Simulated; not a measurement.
Ti(C5H4Me)Br3 (C6H7Br3Ti), 17 atoms. Hardware: 2 threads of AMD EPYC 7R13 on a shared host and a share (18 GiB) of an NVIDIA H100 80GB HBM3.

Correlated methods freeze 38 core orbitals; core or outer-core shells of Ti, Br are correlated, in sets that lack core-valence functions. Single mean-field runs in def2-TZVP are fitted with def2-universal-jkfit.

Question: How many basis functions does each of these runs have, and roughly what does it cost? PBE-QIDH/def2-TZVP, charge 1 doublet at the geometry of the charge 0 singlet, energy, from earlier orbitals; r2SCAN-D4/def2-SVP, charge 0 singlet, relaxation, 8 steps; PBE-D4/def2-TZVP, charge 1 doublet at the geometry of the charge 0 singlet, energy, from earlier orbitals; PBE0-D4/def2-TZVP, charge 0 singlet, energy, from earlier orbitals; RPA@PBE/def2-TZVP, charge 0 singlet, energy, from earlier orbitals; PBE-D4/def2-TZVP, charge 0 singlet, energy and forces, from earlier orbitals; LDA (SPW92)/def2-TZVP, charge 0 singlet, energy, from earlier orbitals; r2SCANh-D4/def2-TZVP, charge 0 singlet, energy, from earlier orbitals; PBE0-D4/def2-TZVP, charge 0 triplet at the geometry of the charge 0 singlet, energy; r2SCAN-D4/def2-TZVP, charge 0 triplet at the geometry of the charge 0 singlet, energy, from earlier orbitals; PBE-QIDH/def2-TZVP, charge 0 singlet, energy and forces, from earlier orbitals; CCSD(T)/def2-SVP, charge 0 singlet, energy, from earlier orbitals.

Answer: Other jobs shared the machine, so times can vary by a factor of up to 3. A dash marks memory too small to be measured apart from the calling script's.

```json
{"run": "PBE0-D4/def2-TZVP, charge 0 singlet, energy, from earlier orbitals", "functions": "417", "fitting or Cholesky vectors": "1638", "wall time": "5.5 s", "peak host memory (GiB)": "0.82"}
{"run": "LDA (SPW92)/def2-TZVP, charge 0 singlet, energy, from earlier orbitals", "functions": "417", "fitting or Cholesky vectors": "1638", "wall time": "5.5 s", "peak host memory (GiB)": "–"}
{"run": "PBE-D4/def2-TZVP, charge 0 singlet, energy and forces, from earlier orbitals", "functions": "417", "fitting or Cholesky vectors": "1638", "wall time": "6.5 s", "peak host memory (GiB)": "0.82"}
{"run": "RPA@PBE/def2-TZVP, charge 0 singlet, energy, from earlier orbitals", "functions": "417", "fitting or Cholesky vectors": "2909", "wall time": "8 s", "peak host memory (GiB)": "2.3"}
{"run": "r2SCANh-D4/def2-TZVP, charge 0 singlet, energy, from earlier orbitals", "functions": "417", "fitting or Cholesky vectors": "1638", "wall time": "8.5 s", "peak host memory (GiB)": "0.86"}
{"run": "PBE-D4/def2-TZVP, charge 1 doublet at the geometry of the charge 0 singlet, energy, from earlier orbitals", "functions": "417", "fitting or Cholesky vectors": "1638", "wall time": "8.5 s", "peak host memory (GiB)": "0.92"}
{"run": "PBE-QIDH/def2-TZVP, charge 1 doublet at the geometry of the charge 0 singlet, energy, from earlier orbitals", "functions": "417", "fitting or Cholesky vectors": "1638", "wall time": "11 s", "peak host memory (GiB)": "1.9"}
{"run": "r2SCAN-D4/def2-TZVP, charge 0 triplet at the geometry of the charge 0 singlet, energy, from earlier orbitals", "functions": "417", "fitting or Cholesky vectors": "1638", "wall time": "13 s", "peak host memory (GiB)": "1.1"}
{"run": "PBE-QIDH/def2-TZVP, charge 0 singlet, energy and forces, from earlier orbitals", "functions": "417", "fitting or Cholesky vectors": "1638", "wall time": "14 s", "peak host memory (GiB)": "2.6"}
{"run": "PBE0-D4/def2-TZVP, charge 0 triplet at the geometry of the charge 0 singlet, energy", "functions": "417", "fitting or Cholesky vectors": "1638", "wall time": "15 s", "peak host memory (GiB)": "0.96"}
{"run": "CCSD(T)/def2-SVP, charge 0 singlet, energy, from earlier orbitals", "functions": "246", "fitting or Cholesky vectors": "2496", "wall time": "17 s", "peak host memory (GiB)": "0.85"}
{"run": "r2SCAN-D4/def2-SVP, charge 0 singlet, relaxation, 8 steps", "functions": "246", "fitting or Cholesky vectors": "2769", "wall time": "31 s", "peak host memory (GiB)": "0.9"}
```
